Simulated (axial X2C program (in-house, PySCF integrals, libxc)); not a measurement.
## RbAt: cheaper levels and CCSD(T), 2c

Computed with an in-house all-electron X2C program for linear molecules (integrals from PySCF). Two-component (2c) means X2C with spin–orbit coupling and atomic mean-field two-electron Coulomb and Gaunt terms. Basis: At dyall-cv3z [12s14p10d5f1g], Rb dyall-cv3z [12s13p8d4f1g] (cores contracted in-house); Gaussian nuclei, density fitting, unrestricted open shells. Masses: At 209.987 u, Rb 84.912 u.

State: Ω = 0 (closed shell); fragments At + Rb.

```tsv
level	Re (Å)	ωe (cm⁻¹)	De (eV)
PBE0	3.281	116.6	2.46
HF	3.386	110.0	1.65
MP2	3.272	120.2	2.49
CCSD	3.304	117.1	2.35
BHandHLYP	3.311	115.4	n/a
r2SCAN	3.296	116.1	2.68
BP86	3.296	113.1	2.44
```

Correlated methods: 26 electrons correlated (number of frozen shells: At 5 s, 4 p, 2 d, 1 f; Rb 3 s, 2 p, 1 d), 296 virtual spin orbitals or spinors in MP2, 140 natural virtuals in coupled cluster.

CCSD(T), same Hamiltonian and basis:

Re = 3.296 Å, ωe = 118.1 cm⁻¹; T1 = 0.005 (Lee–Taylor normalisation).

Task: Give the differences from CCSD(T) in the columns below.

Result: 

```tsv
level	ΔRe (Å)	Δωe (cm⁻¹)
PBE0	-0.015	-1.5
HF	0.090	-8.1
MP2	-0.024	2.1
CCSD	0.008	-1.0
BHandHLYP	0.015	-2.7
r2SCAN	0.000	-2.0
BP86	0.000	-5.0
```

The state is one determinant whose occupation by symmetry is held fixed; it was picked as the lowest of a PBE0 search that is not exhaustive. Closed shells are restricted here (equal orbitals for both partners); the stretched side of such a curve lies too high. De is counted from the lowest determinant-based energies of the atoms at the same level, without counterpoise correction. De is not given where an atomic determinant may have missed its ground term or J level, or where the truncated virtual space spoils (T). CCSD and (T) use frozen natural virtuals with an MP2 correction for the truncation; (T) itself is uncorrected, so its De runs slightly low. The functionals have no current-density term, which raises determinants with orbital currents, atoms included.

Run times: 7 timed runs behind this (inputs of 2 atoms) took 3.8 s to 3.8 min of wall time each (median 7.1 s), on 2 threads of Arm Neoverse V2. The hosts were shared, so the times are rough.
